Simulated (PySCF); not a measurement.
CH10FNSi3, SMILES [SiH3][C@@H](N)[Si@H]([SiH3])F. Heavy atoms are numbered as in [NH2:1][C@H:2]([SiH3:3])[Si@@H:4]([F:5])[SiH3:6]. Hydrogens are named by the atom that carries them.

Geometry optimised at B3LYP-D3(BJ)/def2-SVP. The structure was generated by enumeration; whether it is a known compound was not checked. Other conformers were not sampled.

Calculation: B3LYP/def2-TZVP (PySCF).

Atomic charges (e), one atom of each kind:

```json
[
 {"atom": "N1 (NH2)", "IAO": "-0.57", "Löwdin": "-0.13", "meta-Löwdin": "-0.49"},
 {"atom": "C2 (CH)", "IAO": "-0.57", "Löwdin": "-0.55", "meta-Löwdin": "-0.45"},
 {"atom": "Si3 (SiH3)", "IAO": "0.62", "Löwdin": "0.26", "meta-Löwdin": "0.48"},
 {"atom": "Si4 (SiH)", "IAO": "0.98", "Löwdin": "0.11", "meta-Löwdin": "0.86"},
 {"atom": "F5", "IAO": "-0.55", "Löwdin": "-0.04", "meta-Löwdin": "-0.52"},
 {"atom": "Si6 (SiH3)", "IAO": "0.31", "Löwdin": "0.15", "meta-Löwdin": "0.22"},
 {"atom": "H on N1", "IAO": "0.25", "Löwdin": "0.15", "meta-Löwdin": "0.22"},
 {"atom": "H on C2", "IAO": "0.15", "Löwdin": "0.16", "meta-Löwdin": "0.13"},
 {"atom": "H on Si3", "IAO": "-0.12", "Löwdin": "-0.04", "meta-Löwdin": "-0.09"},
 {"atom": "H on Si4", "IAO": "-0.15", "Löwdin": "-0.04", "meta-Löwdin": "-0.12"},
 {"atom": "H on Si6", "IAO": "-0.11", "Löwdin": "-0.04", "meta-Löwdin": "-0.08"}
]
```

Task: Give the Mayer and Wiberg (Löwdin basis) orders of the bonds. (An estimate is asked for; the answer gives what the named calculation found.)

Result: 
```tsv
bond	Mayer	Wiberg
N1–C2	0.92	1.36
C2–Si3	0.98	1.15
C2–Si4	0.93	1.08
Si4–F5	1.03	1.65
Si4–Si6	0.92	1.08
```
